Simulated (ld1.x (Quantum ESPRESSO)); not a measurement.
Pseudopotential generation for Zn: PAW, LDA (PZ), scalar-relativistic.

Zn (Z = 30), PAW, made with ld1.x (Quantum ESPRESSO) 7.5 (LDA (PZ), scalar-relativistic). Core [Ar], reference 3d10 4s1.5 4p0 (charge +0.5). Waves: 4s (bound): rcut 2.15, rcutus 2.30 bohr; 4s channel at -0.3 Ry: rcut 2.15, rcutus 2.30 bohr; 4p (bound, empty): rcut 2.40, rcutus 2.95 bohr; 4p channel at 4.1 Ry: rcut 2.40, rcutus 2.95 bohr; 3d (bound): rcut 0.65, rcutus 0.70 bohr; 3d channel at -0.75 Ry: rcut 0.65, rcutus 0.70 bohr. Local part: all-electron potential smoothed inside 1.20 bohr (lloc = -2). Core correction: Bessel-smoothed model core inside 0.60 bohr. Augmentation charge: BESSEL, radius 0.65 bohr.

All-electron outer shells of the reference configuration (LDA (PZ), scalar-relativistic, ld1.x):

```csv
shell,level (eV),outermost node (bohr),outermost maximum (bohr)
3p,-87.93,0.25,0.59
3d,-15.06,–,0.56
4s,-10.14,0.85,2.04
4p,-4.42,0.92,2.71
```

What the tests gave:

- Cutoffs needed: 300 Ry and over 300 Ry (the cutoffs (Ry, on a coarse ladder) from which the occupation-weighted sum of valence levels, in a spherical-Bessel basis at the reference potential, stays within 10 and 1 mRy of its value at 400 Ry)
- Ghost test: no extra level below or beside the all-electron valence levels (s, p, d, f tested) (spherical-Bessel basis up to 400 Ry, 20 bohr box)
- Configuration tests: test run stopped at test 5 of 9 (negative rho)
- Lowest eigenvalue of the overlap operator: 0.33 (s channel)

Generation and tests took about 1.2 s on one core of a shared server CPU.
